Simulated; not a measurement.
ClFH₄OSi₂, SMILES `O[SiH](Cl)[SiH2]F`. Charge 0, multiplicity 1.

| atom | x (Å) | y (Å) | z (Å) |
| --- | --- | --- | --- |
| O1 | -0.980 | 1.624 | 0.777 |
| Si2 | 0.249 | 0.993 | -0.103 |
| Cl3 | 0.022 | 1.421 | -2.109 |
| Si4 | 0.323 | -1.351 | 0.082 |
| F5 | -1.183 | -1.879 | -0.122 |
| H6 | -1.863 | 1.277 | 0.634 |
| H7 | 1.474 | 1.678 | 0.366 |
| H8 | 1.184 | -1.975 | -0.954 |
| H9 | 0.774 | -1.787 | 1.430 |

List the harmonic frequencies (cm⁻¹, unscaled) at PBE0-D4/def2-TZVP. (Best estimate.)

The calculation gave: 30, 92, 120, 218, 303, 308, 402, 496, 549, 722, 762, 787, 844, 857, 894, 931, 947, 2217, 2234, 2250, 3908.

Is this a minimum?

Yes, all 21 modes are real.

Give the ideal-gas thermochemistry at 298.15 K and 1 bar (rigid rotor, harmonic oscillator; point group C1, symmetry number 1).

Zero-point energy 118.9 kJ/mol; H(298) − E = 141.8 kJ/mol; entropy 376.2 J/(mol·K), of which translation 169.6, rotation 118.9, vibration 87.7; G(298) − E = 29.6 kJ/mol. Modes under 100 cm⁻¹ are hindered rotations or soft bends, so the harmonic entropy is rough.

And at 400, 500, 600, 800 and 1000 K?


```
T (K)  H − E (kJ/mol)  S (J/mol/K)  G − E (kJ/mol)
  400           154.5        412.8           -10.6
  500           168.6        444.1           -53.5
  600           183.7        471.6           -99.3
  800           216.3        518.4          -198.4
 1000           251.0        557.1          -306.1
```

Rotational constants (cm⁻¹)?

0.1075, 0.0487, 0.04112.

Wall-clock times of runs on this molecule (9 atoms): PBE0-D4/def2-TZVP relaxation, 70 s; PBE0-D4/def2-TZVP vibrational analysis, 93 s. They ran on 4 threads of Intel Xeon Platinum 8488C. The hosts were shared with other jobs. The program was a development build.
